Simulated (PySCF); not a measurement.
# How methods differ on the ionisation energy of Db⁶⁷⁺

Db⁶⁷⁺ [Kr] 4d2 (3F) → Db⁶⁸⁺ [Kr] 4d1 (2D), as a difference of total energies. Calculation: PySCF 2.14, in an even-tempered Gaussian basis (17 s from 12 bohr⁻², ratio 2.5; 14 p from 15 bohr⁻², ratio 2.5; 8 d from 15 bohr⁻², ratio 2.5; 4 f from 62 bohr⁻², ratio 2.7; 3 g from 93 bohr⁻², ratio 2.7); the spin-free X2C one-electron Hamiltonian (Gaussian nucleus). Correlated levels: outer shells: [Ar] 3d10 frozen; virtual orbitals above 40 to 60 times the deepest correlated orbital energy dropped. The calculations carry no spin-orbit coupling.

```json
{"method": "UHF", "ionisation energy (eV)": "4742.1"}
{"method": "LDA", "ionisation energy (eV)": "4743.4"}
{"method": "PBE", "ionisation energy (eV)": "4743.9"}
{"method": "PBE0", "ionisation energy (eV)": "4743.9"}
{"method": "r2SCAN", "ionisation energy (eV)": "4743.8"}
{"method": "PBEsol", "ionisation energy (eV)": "4743.5"}
{"method": "BHandHLYP", "ionisation energy (eV)": "4743.8"}
{"method": "MP2 (outer shells)", "ionisation energy (eV)": "4741.7"}
{"method": "SCS-MP2 (outer shells)", "ionisation energy (eV)": "4741.7"}
```

Spin-orbit coupling is strong in these open shells (close to jj coupling). The scalar numbers leave it out and a first-order estimate fails, so it can dominate the gap to the real levels.

Breit and QED terms and the two-electron picture change are absent.

For comparison: 4810 ± 40 eV (theoretical estimate listed by NIST; NIST Atomic Spectra Database, ionization energies).
